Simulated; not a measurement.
Reactions of C5H2F6O3Sn (`[OH][Sn-]1[O]C(C(F)(F)F)=CC(C(F)(F)F)=[O+]1`).

Calculated with an electronic-structure code (gas phase, PBE0-D4/def2-TZVP geometries, no zero-point term in ΔE). CCSD(T)/CBS adds triple-zeta CCSD(T) − MP2 to the extrapolated MP2 energy (def2 sets, frozen cores). This one scheme is used for every species, atoms too. Functionals use def2-TZVPP. No spin–orbit coupling; open shells (•) take unrestricted orbitals. Spin–orbit coupling would lower the free atoms: a little for C, F, O; strongly for Sn. Elements past krypton have def2 core potentials. Bonds to Sn are less sure, by a few kJ/mol each and by 10 to 20 or more in all where they break to atoms, as the def2 sets lack core-valence functions. Each species was taken in one conformer, which may not be the lowest.

| reaction | PBE0-D4 (kJ/mol) | revPBE-D4 (kJ/mol) | CCSD(T)/CBS(def2) (kJ/mol) |
| --- | --- | --- | --- |
| `[OH][Sn-]1[O]C(C(F)(F)F)=CC(C(F)(F)F)=[O+]1` → 5 C• + 6 F• + 2 H• + 3 O• + Sn• | 7613 | 7650 | 7547 |
| `[OH][Sn-]1[O]C(C(F)(F)F)=CC(C(F)(F)F)=[O+]1` + `[OH][Al]([OH])[OH]` → `[OH][Al-]1([OH])[O]C(C(F)(F)F)=CC(C(F)(F)F)=[O+]1` + `[OH][Sn][OH]` | -40 | -35 | -32 |
| `[OH][Sn-]1[O]C(C(F)(F)F)=CC(C(F)(F)F)=[O+]1` + `[OH][Al]([OH])[F]` → `[OH][Al-]1([F])[O]C(C(F)(F)F)=CC(C(F)(F)F)=[O+]1` + `[OH][Sn][OH]` | -52 | -46 | -45 |
| `[OH][Sn-]1[O]C(C(F)(F)F)=CC(C(F)(F)F)=[O+]1` + HCl → `FC(F)(F)C1=CC(C(F)(F)F)=[O+][Sn-]([Cl])[O]1` + H₂O | -79 | -74 | -74 |
| `[OH][Sn-]1[O]C(C(F)(F)F)=CC(C(F)(F)F)=[O+]1` + CH₄ → `[CH3][Sn-]1[O]C(C(F)(F)F)=CC(C(F)(F)F)=[O+]1` + H₂O | 92 | 97 | 94 |

Largest T1 diagnostic: 0.018, for `[OH][Sn][OH]`.

Wall times of runs on species here (2 to 19 atoms): revPBE-D4/def2-TZVPP single point (11 runs), 0.2 to 2.3 s each on 2 to 11 threads, plus one NVIDIA H100 GPU for 5 of the runs; PBE0-D4/def2-TZVP vibrational analysis (7 runs), 0.8 s to 1.9 min each on 2 to 11 threads, plus one NVIDIA H100 GPU for one of the runs. They ran on AMD EPYC 7R13 or Intel Xeon Platinum 8375C (where recorded). Some hosts were shared, and the program was a development build.
